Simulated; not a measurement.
Program: an electronic-structure code. Geometries: PBE0-D4/def2-TZVP. ΔE: electronic, gas phase. CBS: MP2 limit from def2 TZ/QZ plus the TZ coupled-cluster correction, frozen cores. Functionals use def2-TZVPP. Elements past krypton have def2 core potentials. For In outer-core shells are correlated without core-valence functions, which leaves a few kJ/mol of doubt a bond. One conformer a species, not always the lowest.

`[CH3][InH][CH2]F` + `CC[O][InH2]` → `CC[O][InH][CH3]` + `F[CH2][InH2]`  (redistribution)

Q: Is it downhill or uphill in electronic energy at CCSD(T)/CBS, and by how much? (Estimate.)

A: the program gave: Downhill: ΔE = -5.4 kJ/mol.

Q: What do these levels give: r2SCAN-D4, ωB97M-V, PBE, PBE0, SCS-MP2/def2-TZVPP, SCS-MP2/def2-QZVPP? (Estimate.)

A: The calculation gave: r2SCAN-D4 -5.7, ωB97M-V -5.8, PBE -4.8, PBE0 -5.0, SCS-MP2/def2-TZVPP -6.9, SCS-MP2/def2-QZVPP -5.9 kJ/mol.

Largest T1 diagnostic among the species: 0.016.

Wall-clock times of runs on species here: PBE0-D4/def2-TZVP vibrational analysis (3 runs), 98 s to 5.3 min each. They ran on 2 threads of AMD EPYC 7R13 or Intel Xeon at 2.7 GHz (where recorded), plus one NVIDIA H100 GPU for one of the runs. Some shared hosts and GPUs; development build.
